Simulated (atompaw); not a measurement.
**Pseudopotential generation for Fe (Z = 26): PAW (atompaw), PBE, scalar-relativistic.**

```json
{"Element": "Fe (Z = 26)", "Generator": "atompaw 4.2.0.5", "Type": "PAW", "Functional": "PBE", "Relativity": "scalar-relativistic", "Frozen core": "[Ne] 3s2", "Valence charge": "14", "Reference configuration": "3p6 3d6 4s1.5 4p0.5", "Partial waves": "4s (bound): rc 1.95 bohr; 4s channel at 0.2 Ry: rc 1.95 bohr; 3p (bound): rc 0.90 bohr; 4p (bound): rc 1.95 bohr; 3d (bound): rc 1.95 bohr; 3d channel at 1.8 Ry: rc 1.30 bohr", "Local potential": "troulliermartins scheme with l = 3 at 0.5 Ry, radius 1.85 bohr", "Core correction": "smooth core density matched at 1.25 bohr", "Augmentation charge": "sinc compensation charge, radius 1.50 bohr; PAW radius 1.95 bohr; waves and projectors: custom rrkj vanderbiltortho"}
```

Task: Estimate the cutoffs (Ry, on a coarse ladder) from which the occupation-weighted sum of valence levels, in a spherical-Bessel basis at the reference potential, stays within 10 and 1 mRy of its value at 400 Ry.

Result: 100 Ry and 180 Ry.

Task: Does the potential have ghost states?

Result: Ghost state, extra bound levels that the all-electron valence spectrum of the same l lacks: s at -46.2 eV. A true bound ghost makes a file unfit for plane-wave use.

Task: Is the overlap operator S = 1 + Σ q|β⟩⟨β| positive definite (Bessel basis up to 400 Ry)?

Result: Yes: its lowest eigenvalue is 0.48 (p channel).

Task: Which valence shell sets the plane-wave cutoff?

Result: 3p: its level needs 100 Ry to come within 1 mRy, against 30 Ry for 3d.

Timing: the atompaw run behind this took 7.3 s of wall time on one thread (processor not recorded).
